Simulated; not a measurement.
Consider the ligand exchange at the Si–C bond: `FC1([SiH3])COC1` + `CC[Si]O` → `CC[Si]O[SiH3]` + `FC1COC1`.

Isolated molecules relaxed with PBE0-D4/def2-TZVP; ΔE leaves out vibrations. CCSD(T)/CBS is the MP2 limit (def2-TZVPP, def2-QZVPP) plus CCSD(T) − MP2 in def2-TZVPP, frozen cores. DFT in def2-TZVPP. One conformer a species, not always the lowest.

CCSD(T)/CBS gives -112.9 kJ/mol.

(1) Another level gave -110.9 kJ/mol. Which?
A. ωB97X-V/def2-TZVPP
B. SCS-MP2/def2-TZVPP
C. MP2/def2-TZVPP
D. HF/def2-TZVPP

Largest T1 diagnostic among the species: 0.013.

Results:

(1) A. ωB97X-V -110.9, MP2/def2-TZVPP -115.6, SCS-MP2/def2-TZVPP -120.7, HF/def2-TZVPP -142.1 kJ/mol.

In def2-TZVPP, CCSD(T) changes the Hartree–Fock value by +28.2 kJ/mol (the triples alone add +4.5 kJ/mol) and MP2 changes it by +26.5 kJ/mol. From PBE to PBE0 (25 % exact exchange), in def2-TZVPP and without D4, ΔE moves by −9.1 kJ/mol.

CCSD(T)/CBS has its own doubt, a few kJ/mol and more with outer-core shells, so smaller differences from it don't rank the levels.

Wall-clock times of runs on species here: PBE0-D4/def2-TZVP vibrational analysis (2 runs), 71 s to 2.3 min each. They ran on 4 threads of Arm Neoverse V2 (where recorded). Some shared hosts; development build.
